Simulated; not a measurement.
Results of a calculation; reference values are marked as such.
Species: the nickel ion Ni3+. Configuration: [Ar] 3d6 4d1 (not the ground configuration). Code: a radial shooting solver on a logarithmic mesh with Libxc functionals. Model: non-relativistic Kohn-Sham, OLYP, spin-polarised, spherical densities, point nucleus; open shells are filled with parallel spins first.

Unscreened Slater integrals over Kohn-Sham orbitals (hartree). They are taken over the spin-up orbitals. Empty in this configuration: 4s.

F0(4d,4d): 0.28820
F2(4d,4d): 0.15395
F4(4d,4d): 0.10366
F0(4d,3d): 0.38011
F2(4d,3d): 0.066259
F4(4d,3d): 0.028542
G0(4d,3d): 0.025346
G2(4d,3d): 0.026127
G4(4d,3d): 0.019057
F0(4d,3p): 0.38206
F2(4d,3p): 0.059505
G1(4d,3p): 0.022381
G3(4d,3p): 0.017813
F0(4d,3s): 0.38294
G2(4d,3s): 0.019916
F0(4d,4s): 0.33501
G2(4d,4s): 0.12502
F0(3d,3d): 1.1103
F2(3d,3d): 0.52766
F4(3d,3d): 0.33113
F0(3d,3p): 1.1449
F2(3d,3p): 0.55047
G1(3d,3p): 0.67450
G3(3d,3p): 0.41478
F0(3d,3s): 1.1603
G2(3d,3s): 0.51423
F0(3d,4s): 0.55004
G2(3d,4s): 0.056151
F0(3p,3p): 1.1910
F2(3p,3p): 0.59849
F0(3p,3s): 1.2067
G1(3p,3s): 0.80036
F0(3p,4s): 0.55567
G1(3p,4s): 0.040712
F0(3s,3s): 1.2239
F0(3s,4s): 0.55733
G0(3s,4s): 0.029879
F0(4s,4s): 0.43589

Derived for the open shells (J is the average intra-shell exchange parameter used in DFT+U). 3d: Racah B = F2/49 - 5 F4/441 = 0.007014 hartree, C = 35 F4/441 = 0.02628 hartree, C/B = 3.75, F4/F2 = 0.628, J = (F2 + F4)/14 = 0.06134 hartree. 4d: Racah B = F2/49 - 5 F4/441 = 0.001967 hartree, C = 35 F4/441 = 0.008227 hartree, C/B = 4.18, F4/F2 = 0.673, J = (F2 + F4)/14 = 0.01840 hartree.

Run time: the run behind this needed 0.22 s of wall time on one thread (processor not recorded).
